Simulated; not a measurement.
The francium ion Fr32+, configuration [Xe] 6s1 (not the ground configuration). Calculated with a radial shooting solver on a logarithmic mesh with Libxc functionals: scalar-relativistic Kohn-Sham, LDA (Slater exchange, Perdew-Wang correlation), spin-unpolarised, spherical densities, finite nucleus; Fermi nuclear charge, rms radius 5.6951 fm. Some entries of the table are withheld. Estimate them.

| orbital | occ. | eigenvalue (eV) | <1/r> (bohr^-1) |
|---|---|---|---|
| 1s | 2 | -102528.2 | 111.2 |
| 2s | 2 | -19846.32 | (1) |
| 2p | 6 | -16993.35 | 22.48 |
| 3s | 2 | -5901.243 | 9.726 |
| 3p | 6 | (2) | 8.678 |
| 3d | 10 | -4338.112 | 8.093 |
| 4s | 2 | -2297.365 | 4.491 |
| 4p | 6 | -2013.426 | 4.067 |
| 4d | 10 | -1719.339 | 3.764 |
| 5s | 2 | -1139.567 | 2.374 |
| 5p | 6 | -1024.937 | 2.178 |
| 5d | 0 | -899.0119 | 2.014 |
| 6s | 1 | -680.4726 | 1.450 |
| 6p | 0 | (3) | 1.351 |
| 7s | 0 | -453.1562 | 0.9824 |

Answer. 
(1) 2s <1/r> (bohr^-1): 26.17
(2) 3p eigenvalue (eV): -5095.065
(3) 6p eigenvalue (eV): -624.9441

The run behind this took 0.09 s of wall time on one thread (processor not recorded).
